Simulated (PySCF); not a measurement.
# CH6GeOSi

The system: CH6GeOSi, a carbene (divalent C1, bonded to 1 Ge + 1 O); neutral, triplet. The structure, one conformer, was relaxed in the gas phase by PBE0-D3(BJ)/def2-SVP. No frequency run checks that it is a minimum.

This triplet is an excited state: in a carbene with lone-pair donors on the centre (O) the singlet is known to lie well below it (the gap isn't computed here), so the molecule in its ground state shows no EPR spectrum.

SMILES: [SiH3]O[C][GeH3]

Coordinates in Å:
```
C1      0.514    0.105    0.679
O2     -0.769   -0.204    0.750
Si3    -2.003    0.770    0.102
Ge4     1.963   -0.822   -0.181
H5     -3.263    0.035    0.379
H6     -1.993    2.097    0.779
H7     -1.780    0.938   -1.362
H8      2.182   -2.212    0.455
H9      3.214    0.046    0.015
H10     1.687   -1.011   -1.691
```

EPR values by unrestricted B3LYP, IGLO-III on C O Si, def2-TZVP-core on Ge, pcH-1 on H (-core: s and p functions uncontracted, three tight s functions added).

Task: Predict g and the largest hyperfine couplings. Where does the spin sit?

Result: g = 2.0010, 2.0016, 2.0030. The zero-field splitting dominates the spectrum: D = 0.6 cm⁻¹, |E| = 0.013 cm⁻¹ (spin-spin and spin-orbit parts, DFT, rough). The spin sits on C1 (83 %, bonded to 1 Ge + 1 O) by Mulliken populations.
```csv
atom,isotope,isotropic (MHz),"dipolar, principal values (MHz)"
C1,13C,214.3,"-68.4, 21.2, 47.2"
H10,1H,52.4,"-2.8, -1.8, 4.7"
H8,1H,51.9,"-2.8, -1.8, 4.7"
Si3,29Si,-41.1,"-3.9, 1.5, 2.4"
O2,17O,-21.7,"-16.9, -5.9, 22.8"
Ge4,73Ge,-23.9,"-5.6, 2.6, 3.0"
```

Task: How do the isotropic couplings move with BHandHLYP?

Result: C1 214.3 to 239.8 MHz, H10 52.4 to 50.2 MHz, H8 51.9 to 49.3 MHz, Si3 -41.1 to -34.6 MHz.

Hyperfine couplings lack scalar relativity, which matters from Cu on.

Of two timed runs behind this (inputs of 10 atoms), the shorter took 2.3 min of wall time and the longer 2.5 min, on one thread of Arm Neoverse V2. The hosts were shared, so the times are rough.
